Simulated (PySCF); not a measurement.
**A series of derivatives of CN[SiH2]P**

Parent skeleton `[CH3:1][NH:2][SiH2:3][PH2:4]`; one hydrogen on atom 2 is replaced by X. Hydrogens on one atom are averaged.

Method: NMR shieldings at PBE0/pcSseg-1/GIAO, coordinates at the GFN2-xTB level, in PySCF (non-relativistic Hamiltonian, one conformer, isolated molecule, fast rotation and ring inversion assumed for equivalent nuclei).

Scale: 13C, 29Si, 1H vs TMS; NH3 for 15N; 31P vs H3PO4 (reference shieldings calculated alike).

Q: Give δ (ppm) for X = C2H5, Ph, tBu, allyl, cBu, nPr, vinyl, cPr, iPr.

A: 
```
    X               SMILES    C1    N2    Si3      P4  H(C1)  H(Si3)  H(P4)
 C2H5        CCN(C)[SiH2]P  38.5  23.9  -31.7  -306.1   2.68    5.20   0.95
   Ph  CN([SiH2]P)c1ccccc1  38.9  55.9  -32.5  -297.8   3.09    5.47   1.21
  tBu  CN([SiH2]P)C(C)(C)C  35.3  30.5  -39.2  -299.3   2.62    5.48   0.95
allyl      C=CCN(C)[SiH2]P  40.0  25.9  -31.0  -300.3   2.79    5.17   1.04
  cBu    CN([SiH2]P)C1CCC1  38.9  33.1  -42.2  -302.5   2.50    5.51   0.94
  nPr       CCCN(C)[SiH2]P  39.0  25.5  -31.4  -305.5   2.69    5.24   0.94
vinyl       C=CN(C)[SiH2]P  34.8  68.7  -26.9  -304.8   2.72    5.30   1.07
  cPr     CN([SiH2]P)C1CC1  32.4  14.4  -30.5  -302.0   2.25    5.33   1.02
  iPr     CC(C)N(C)[SiH2]P  40.5  29.5  -43.7  -303.9   2.69    5.37   0.94
```

Q: Which position responds most, and to which substituents?

A: N2: from 14.4 ppm with cPr to 68.7 ppm with vinyl.

Experimental scales use liquid or dissolved standards, which lie at an offset from isolated NH3 (liquid NH3: subtract about 20 ppm) and H3PO4.

Cost: 9 timed runs behind this (PBE0/pcSseg-1 NMR shielding; inputs of 16 to 24 atoms) took 21 to 64 s of wall time each (median 54 s), on one thread of Arm Neoverse N1 or Arm Neoverse V2. The hosts were shared with other jobs, which can slow a run.
